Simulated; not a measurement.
Cost and result up the ladder for C12H8BrI (relaxed from a model of dibenziodolium bromide, whose bonding it doesn't keep) (22 atoms). Charge 0, multiplicity 1. Geometry: PBE-D4/def2-SVP.

```csv
atom,x (Å),y (Å),z (Å)
Br1,-0.869,-2.772,0.245
C2,-0.504,0.641,-3.486
C3,0.760,0.242,-3.025
C4,0.958,-0.001,-1.659
C5,-0.094,0.145,-0.730
C6,-1.353,0.558,-1.217
C7,-1.565,0.802,-2.583
I8,-2.978,0.826,0.123
C9,-0.139,-1.371,1.307
C10,0.087,-1.607,2.671
C11,0.626,-0.586,3.468
C12,0.942,0.658,2.901
C13,0.708,0.881,1.537
C14,0.154,-0.123,0.716
H15,-0.671,0.835,-4.557
H16,1.595,0.116,-3.731
H17,1.943,-0.325,-1.289
H18,-2.554,1.124,-2.938
H19,-0.158,-2.589,3.101
H20,0.805,-0.772,4.538
H21,1.367,1.460,3.523
H22,0.940,1.858,1.086
```

The program on 4 threads of AMD EPYC 9R45 on a shared host. Times are rough, and most runs start from the orbitals of an earlier one. PBE0-D4/def2-TZVP serves as the yardstick here, not as an exact answer. Differences are given only for rows in sets of like size (and for xTB, whose basis is part of the method), since another set adds its own error. Binding counts from free atoms at the same level (Br doublet, C triplet, I doublet, H doublet; other spins of the atoms weren't run), without zero-point energy or a counterpoise term.

In the def2 sets I takes a core potential; there is no spin–orbit coupling. Correlated methods freeze 25 core orbitals; core or outer-core shells of Br, I are correlated, in sets that lack core-valence functions. The rows differ in basis, and correlated rows in double-zeta sets carry the largest basis error.

Run but left out: HF/STO-3G (restricted singlet, unstable in another Hartree–Fock run and untested here).

Correlated methods converge slowly with the basis, most of all in double-zeta sets.

```tsv
level	functions	wall time	binding energy per atom (eV)	difference from PBE0-D4/def2-TZVP (eV)	remarks
PBE-D4/def2-SVP	266	2.1 s	5.31	–	–
PBE0-D4/def2-SVP	266	4.2 s	5.19	–	–
MP2/def2-SVP	266	6 s	4.98	–	restricted SCF unstable
PBE-D4/def2-TZVP (with forces)	518	6.5 s	5.23	0.12	–
r2SCAN-D4/def2-TZVP	518	8 s	5.05	-0.06	–
PBE0-D4/def2-TZVP (with forces)	518	19 s	5.11	0.00	–
```
